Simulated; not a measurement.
Values are calculated unless marked as measured or tabulated.
Exchange energies: the exact (Fock) value of the Kohn-Sham orbitals and density-functional approximations, in hartree. Species: Ra [Rn] 7s2; Gd3+ [Xe] 4f7; Li2+ 1s1; Hs+ [Rn] 5f14 6d5 7s2; Pb2+ [Hg]. Code: a radial shooting solver on a logarithmic mesh with Libxc functionals. Model: non-relativistic Kohn-Sham, r2SCAN, spin-polarised, spherical densities, point nucleus; meta-GGA in the generalised Kohn-Sham scheme. Every spin shell is full or empty, so the densities are truly spherical. Functionals are evaluated on that one density, not self-consistently.

| functional | Ra | Gd3+ | Li2+ | Hs+ | Pb2+ |
|---|---|---|---|---|---|
| exact | -401.334 | -235.840 | -0.935491 | -561.178 | -358.705 |
| LDA | -386.49 | -225.86 | -0.80268 | -542.47 | -345.16 |
| B88 | -401.39 | -236.17 | -0.92789 | -561.35 | -358.89 |
| PBEsol | -394.19 | -231.27 | -0.87671 | -552.16 | -352.28 |
| revPBE | -400.10 | -235.41 | -0.93023 | -559.61 | -357.74 |
| PW91 | -401.32 | -236.10 | -0.91933 | -561.26 | -358.82 |
| OPTX | -409.13 | -239.74 | -0.93027 | -573.64 | -365.57 |
| WC | -398.75 | -234.32 | -0.89821 | -558.01 | -356.45 |
| AM05 | -387.21 | -226.48 | -0.83271 | -543.30 | -345.86 |
| SOGGA | -394.16 | -231.24 | -0.87462 | -552.13 | -352.25 |
| TPSS | -399.35 | -235.19 | -0.93582 | -558.32 | -357.12 |
| revTPSS | -397.55 | -233.87 | -0.93575 | -556.15 | -355.44 |
| r2SCAN | -400.38 | -235.67 | -0.93582 | -559.74 | -358.04 |
| MS2 | -398.48 | -234.54 | -0.93592 | -557.26 | -356.28 |
| TASK | -394.09 | -231.17 | -0.93582 | -552.04 | -352.23 |
| MVS | -401.46 | -236.16 | -0.93586 | -561.30 | -358.99 |

Time and hardware: 5 timed runs behind this needed 0.09 to 0.52 s of wall time each (median 0.41 s), on one thread (processor not recorded).
